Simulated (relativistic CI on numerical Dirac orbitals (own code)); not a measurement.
## At XXXVII: q coefficients and field-shift factors

Computed by Dirac-Coulomb-Breit CI, separate exchange-only KLI orbitals for each configuration, derivatives by finite differences, unscaled Slater integrals, QED left out (own radial code, finite nucleus).

CI space (outside the closed core [Ar] 3d10 4p6 4d10): 4s2 4f3, 4s2 4f2 5s, 4s2 4f2 5p, 4s2 4f 5s2, 4s2 4f 5s 5p, 4s2 4f2 5d, 4s 4f4, 4s2 4f 5p2. Levels of other configurations are missing.

With x = (α/α₀)² − 1 an excitation energy changes as ω = ω₀ + qx; K = 2q/ω₀ is the relative enhancement. Terms are leading LS components, so labels can repeat. The field-shift factor is F = δν/δ⟨r²⟩ for the transition from the lowest level.

Lowest level 4s2 4f3 4I°_9/2.

```
           Level  ω₀ (cm⁻¹)  q (cm⁻¹)       K  F (GHz/fm²)
 4s2 4f3 4F°_3/2    54105.2      2114  0.0781        0.883
4s2 4f3 4I°_11/2    58142.0     63310    2.18          4.4
 4s2 4f3 4G°_5/2    83155.9     11790   0.283         1.88
 4s2 4f3 2G°_9/2    89765.4     58070    1.29         4.57
4s2 4f3 4I°_13/2    95272.8     80830     1.7         5.96
 4s2 4f3 4F°_5/2   108273.9     61470    1.14         5.02
 4s2 4f3 4S°_3/2   108900.8     64210    1.18         5.16
 4s2 4f3 2G°_7/2   110000.5     63410    1.15         5.17
4s2 4f3 2K°_15/2   121244.5     83010    1.37         6.49
 4s2 4f3 4G°_7/2   130459.3     70130    1.08         5.83
4s2 4f3 2H°_11/2   147898.8     77660    1.05         6.55
4s2 4f3 2K°_13/2   148587.4    107800    1.45         8.25
 4s2 4f3 4D°_1/2   150979.4     64740   0.858         5.84
```

At this charge energies of transitions that change n are usually good to better than 1 %, and those within a shell (Δn = 0) to a few per cent. Terms inside the open d or f shell come out 10 to 20 % too wide with unscaled integrals.
